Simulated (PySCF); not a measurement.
**NMR data sheet: C5H7NOSi**

- Formula: C5H7NOSi
- SMILES: C#CC(=C)NC(=O)[SiH3]
- InChI: InChI=1S/C5H7NOSi/c1-3-4(2)6-5(7)8/h1H,2H2,8H3,(H,6,7)
- Point group of the computed structure: C1
- Degrees of unsaturation: 4
- Carbon signals: 5
- Proton signals: 5

Mapped SMILES: `[CH:1]#[C:2][C:3](=[CH2:4])[NH:5][C:6](=[O:7])[SiH3:8]`; H(Xn) means a hydrogen on atom n. Ha(C4) is cis to C2; Hb(C4) is trans to C2.

Gas phase, single conformer, relativity neglected, one averaged value for each set of equivalent atoms. Shieldings: GIAO PBE0/pcSseg-1; coordinates at the GFN2-xTB level; PySCF 2.14.0 with density-fitted response routines.

Scale: ¹H, ¹³C, ²⁹Si against TMS; ¹⁵N vs NH3; ¹⁷O against H2O (reference shieldings calculated alike).

| carbon | δC, type | δH (multiplicity) | HMBC from (2–3 bonds) | span of the C tensor (ppm) |
| --- | --- | --- | --- | --- |
| C1 | 83.7, CH | 2.48 (s) | – | 181 |
| C2 | 85.6, C | – | Hb(C4), Ha(C4), H(C1) | 301 |
| C3 | 128.4, C | – | Hb(C4), Ha(C4), H(C1) | 180 |
| C4 | 119.3, CH2 | Hb(C4) 7.35 (br s); Ha(C4) 5.67 (br s) | – | 212 |
| C6 | 182.4, C | – | H(Si8) | 172 |

Other nuclei:
```
 atoms  nucleus                         environment  δ (ppm)  σ (ppm)
 H(N5)       ¹H  hydrogen on an amide-type nitrogen     6.68    25.04
H(Si8)       ¹H   hydrogen on a silicon bonded to C     4.01    27.71
   Si8     ²⁹Si            silicon bonded to C, 3 H    -86.9    436.1
    N5      ¹⁵N                 amide-type nitrogen    182.7     85.0
    O7      ¹⁷O          amide-type carbonyl oxygen    537.1   -201.1
```

1. Carbon types of the structure: 3 × C, 1 × CH, 1 × CH2, leaving 4 H on heteroatoms.
2. δC 182.4: carbonyl carbon.
3. δC 128.4: alkene carbon bearing nitrogen; the olefinic region.
4. δC 119.3: β carbon of an enol-ether or enamine type C=C.
5. δC 85.6: alkyne carbon; the triple bond shields along its axis, which puts it between sp3 and sp2 carbons.
6. δC 83.7: terminal alkyne carbon; sp carbons lie upfield of alkene carbons because the cylindrical π system leaves one tensor component strongly shielded.

OH/NH shifts are gas-phase values; hydrogen bonding in solution moves them, usually downfield. Shifts are as computed. Against solution values, carbons near 30 ppm lie about +3 ppm off and those near 130 ppm about +5 ppm. Of 1309 compounds with measured shifts, 239 miss one by over three times the rms of a fit or turn the order of signals round; such compounds aren't used in these exercises. Hydrogen bonding in solution shields acid and N–H amide carbonyl oxygens by tens of ppm. The C=O carbon of an acid or of an amide with N–H lies up to 10 ppm further downfield in solution, through hydrogen bonding that the calculation lacks. Unscaled 17O shifts of doubly bonded oxygen tend to come out too high, by tens of ppm or more. Experimental scales use liquid or dissolved standards, which lie at an offset from isolated NH3 (liquid NH3: subtract about 20 ppm) and H2O (liquid H2O: subtract about 36 ppm). Unscaled 15N shifts of sp2 nitrogen come out 20 to 40 ppm too high even then. No couplings were computed; multiplicities are counted from neighbouring protons, with m where these are inequivalent, close in shift, in a saturated or five-membered ring or joined by F or P, and br s for small geminal =CH2 splittings.

The PBE0/pcSseg-1 NMR shielding run behind this (15 atoms in its input) needed 49 s (wall time) on one thread of Arm Neoverse N1, with a peak memory of 0.82 GiB. The host was shared, so the time is rough.
